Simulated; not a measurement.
`[CH3][SnH]([AlH2])[SiH3]` + `CB(C)N` → `CB(C)N[SiH3]` + `[CH3][SnH2][AlH2]` at 500 K and 1 bar (cleavage of the Si–Sn bond).

Program: an electronic-structure code. Geometries: PBE0-D4/def2-TZVP. ΔE: electronic, gas phase. CCSD(T)/CBS is the MP2 limit (def2-TZVPP, def2-QZVPP) plus CCSD(T) − MP2 in def2-TZVPP, frozen cores. def2 core potentials past Kr. For Sn outer-core shells are correlated without core-valence functions, which leaves a few kJ/mol of doubt a bond. Each species was taken in one conformer, which may not be the lowest.

```csv
species,CCSD(T)/CBS energy (Eh),H − E (kJ/mol),S (J/(mol·K))
`[CH3][SnH]([AlH2])[SiH3]`,-788.57268,276.6,521.9
`CB(C)N`,-160.48988,318.4,371.9
`CB(C)N[SiH3]`,-450.78486,371.7,455.7
`[CH3][SnH2][AlH2]`,-498.27916,212.8,433.9
```

H − E and S are ideal-gas, rigid-rotor, harmonic terms from PBE0-D4/def2-TZVP, for one conformer and one mirror image of each species. 1 Eh = 2625.50 kJ/mol, R = 8.31446 J/(mol·K).

Q: By hand: ΔE, ΔH, ΔS and ΔG.

A: ΔE = (-450.78486) + (-498.27916) − (-788.57268) − (-160.48988) = -0.00146 Eh = -3.8 kJ/mol. Δ(H − E) = 371.7 + 212.8 − 276.6 − 318.4 = -10.5, so ΔH = -14.3 kJ/mol. ΔS = 455.7 + 433.9 − 521.9 − 371.9 = -4.2 J/(mol·K). ΔG = -14.3 − 500 × (-4.2)/1000 = -12.2 kJ/mol.

Q: By hand: the equilibrium constant, and the temperature at which ΔG would vanish if ΔH and ΔS stayed fixed.

A: log₁₀ K = −ΔG/(RT ln 10) = 1.3. ΔG = 0 at ΔH/ΔS = 3405 K, far beyond where these terms or the molecules hold.

The number of gas molecules stays the same, so ΔS is small and ΔH decides. A doubt of 5 kJ/mol in ΔE shifts log₁₀ K by 0.5 here. Other conformers and mirror images would add mixing entropy, several J/(mol·K) or more a flexible species. Modes under 60 cm⁻¹, often nearly free rotors, make the harmonic entropy too high. These are equilibria of isolated gas molecules and say nothing of rates. Largest T1 diagnostic: 0.012 (customary marks: 0.02 for closed shells, 0.045 for open ones).

Wall-clock times of runs on species here (10 to 15 atoms): PBE0-D4/def2-TZVPP single point (4 runs), 3.1 to 4.5 s each; MP2/def2-QZVPP single point (4 runs), 24 to 42 s each; PBE0-D4/def2-TZVP relaxation (4 runs), 34 s to 2.5 min each; CCSD(T)/def2-TZVPP single point (4 runs), 93 s to 10 min each; PBE0-D4/def2-TZVP vibrational analysis (4 runs), 2.8 to 4.8 min each. They ran on 2 to 4 threads of Arm Neoverse V1 or Intel Xeon Platinum 8488C (where recorded). Some hosts were shared, so the times are rough. The program was a development build.
